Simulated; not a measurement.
Two isomers of C3H5FGe: A = `[CH3][GeH2][C]#CF`, B = `C#[C][GeH]([CH3])[F]`.

Program: an electronic-structure code. Geometries: PBE0-D4/def2-TZVP. ΔE: electronic, gas phase. CBS: MP2 limit from def2 TZ/QZ plus the TZ coupled-cluster correction, frozen cores. Functionals use def2-TZVPP. B3LYP here is the variant with VWN-RPA as its local correlation; programs differ in this. For Ge outer-core shells are correlated without core-valence functions, which leaves a few kJ/mol of doubt a bond. Scalar relativity is left out up to krypton.

(1) Which isomer does CCSD(T)/CBS put lower? Give the gap. (Best estimate.)

(2) Give E(B) − E(A) in kcal/mol with LDA (SPW92), ωB97M-V, CCSD(T)/def2-TZVPP, B3LYP, CCSD/def2-TZVPP, B3LYP-D4, PBE0-D4. (Estimate.)

(3) Does the order hold for the free energy at 298.15 K (harmonic terms from PBE0-D4)? (Best estimate.)

Largest T1 diagnostic: 0.012.

Results:

(1) The program gave: B, by 48.9 kcal/mol.

(2) Computed: LDA (SPW92) -38.7, ωB97M-V -46.5, CCSD(T)/def2-TZVPP -48.0, B3LYP -45.8, CCSD/def2-TZVPP -48.2, B3LYP-D4 -46.1, PBE0-D4 -43.5. None reverses the order clearly.

(3) The program gave: Yes: G(B) − G(A) = -47.9 kcal/mol.

Leaving LDA and LC-ωPBE aside and taking each functional with its dispersion term where it has one, the values, not all of them listed here, spread over 5.5 kcal/mol, from BHLYP-D4 to PBE-D4. LDA lies +3.4 kcal/mol from PBE without D4. From PBE to PBE0 (25 % exact exchange), in def2-TZVPP and without D4, E(B) − E(A) moves by −1.2 kcal/mol.

Wall-clock times of runs on species here (10 atoms): PBE-D4/def2-TZVPP single point (2 runs), 1.2 to 2.4 s each; BHLYP-D4/def2-TZVPP single point (2 runs), 1.6 to 3.3 s each; wB97M-V/def2-TZVPP single point (2 runs), 4.9 to 11 s each; CCSD(T)/def2-TZVPP single point (2 runs), 46 s to 3.4 min each. They ran on 4 threads of Arm Neoverse V1 or Intel Xeon 6975P-C. The hosts were shared, and the program was a development build.
